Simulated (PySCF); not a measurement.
Isomers of C11H12, mass 144.094 u with the commonest isotopes. Method used: PBE0/pcSseg-1 in PySCF (dipole) on a GFN2-xTB geometry, gas phase. One conformer each, none proved a minimum here; rigid rotors.

Question: Order these by rotational constant B, largest first.
A. `[CH2:1]=[CH:2][c:3]1[cH:4][cH:5][cH:6][c:7]2[c:8]1[C@@H:9]([CH3:10])[CH2:11]2` with C1–C2–C3–C4 16°
B. `[CH:1]#[C:2][c:3]1[c:4]([CH3:5])[cH:6][cH:7][cH:8][c:9]1[CH2:10][CH3:11]` with C8–C9–C10–C11 92°
C. `C=CC#C/C=C/C#CC(C)C`

Answer: B (1149 MHz), A (1113 MHz), C (265.9 MHz).

Question: Order these by out-of-plane moment Σ m c² = (Ia + Ib − Ic)/2, largest first.
A. `[CH:1]#[C:2][c:3]1[c:4]([CH3:5])[cH:6][cH:7][cH:8][c:9]1[CH2:10][CH3:11]` with C8–C9–C10–C11 92°
B. `[CH2:1]=[CH:2][c:3]1[cH:4][cH:5][cH:6][c:7]2[c:8]1[C@@H:9]([CH3:10])[CH2:11]2` with C1–C2–C3–C4 16°
C. `C=CC#C/C=C/C#CC(C)C`

Answer: A (24.33 u·Å²), B (18.29 u·Å²), C (16.37 u·Å²).

Question: Order these by dipole moment, smallest first.
A. `[CH2:1]=[CH:2][c:3]1[cH:4][cH:5][cH:6][c:7]2[c:8]1[C@@H:9]([CH3:10])[CH2:11]2` with C1–C2–C3–C4 16°
B. `[CH:1]#[C:2][c:3]1[c:4]([CH3:5])[cH:6][cH:7][cH:8][c:9]1[CH2:10][CH3:11]` with C8–C9–C10–C11 92°
C. `C=CC#C/C=C/C#CC(C)C`

Answer: B (0.17 D), A (0.62 D), C (0.88 D).

```tsv
SMILES	point group	Ia (u·Å²)	Ib (u·Å²)	Ic (u·Å²)	κ	μa (D)	μb (D)	μc (D)
C=Cc1cccc2c1[C@@H](C)C2	C1	337.71	453.92	755.05	0.07	0.51	0.36	0.00
C#Cc1c(C)cccc1CC	C1	358.12	439.77	749.23	0.29	0.04	0.10	0.13
C=CC#C/C=C/C#CC(C)C	C1	102.59	1900.97	1970.81	-1.00	0.87	0.11	0.12
```

Time and hardware: 3 timed runs behind this (PBE0/pcSseg-1 NMR shielding; inputs of 23 atoms) needed 42 to 96 s of wall time each, on one thread of Arm Neoverse N1 (where recorded). Some hosts were shared with other jobs, which can slow a run.
